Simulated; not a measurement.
Species: Db0.8+. Configuration: [Rn] 5f14 6d3 7s(up 1, down 0.2) (fractional occupations, a model configuration). Method: scalar-relativistic Kohn-Sham, r2SCAN, spin-polarised, spherical densities, finite nucleus; open shells are filled with parallel spins first (spin-orbit coupling, left out, can overturn this in heavy ions); meta-GGA in the generalised Kohn-Sham scheme; Fermi nuclear charge, rms radius 5.96 fm (estimated from 0.836 A^(1/3) + 0.57 fm); computed with a radial shooting solver on a logarithmic mesh with Libxc functionals.

Normalised radial functions P(r) = r R(r), r in bohr:

```
   r/bohr * 7s down (the largest magnitude, 0.636, reaches the edge; | marks zero)
 0.002337                             | *
 0.003193                             | *
 0.004397                             | *
 0.006008                             | *
 0.008273                             |*
  0.01139                             *
  0.01556                            *|
  0.02143                          *  |
  0.02928                          *  |
  0.04033                           * |
  0.05509                             |*
  0.07587                             |   *
   0.1036                             |   *
   0.1427                           * |
   0.1966                       *     |
   0.2685                           * |
   0.3698                             |      *
   0.5052                             |     *
   0.6958                     *       |
   0.9505                *            |
    1.309                             *
    1.788                             |                *
    2.463                             |                          *
    3.391                             |                       *
    4.633                             |             *
    6.381                             |    *
    8.717                             |*
```

7s down: eigenvalue -9.272 eV, 6 radial nodes at r = 0.0118, 0.0505, 0.131, 0.283, 0.585, 1.32 bohr, <r> = 3.13 bohr, 90 % of the charge inside 4.62 bohr.

Timing: the calculation behind this took 0.29 s of wall time on one thread (processor not recorded).
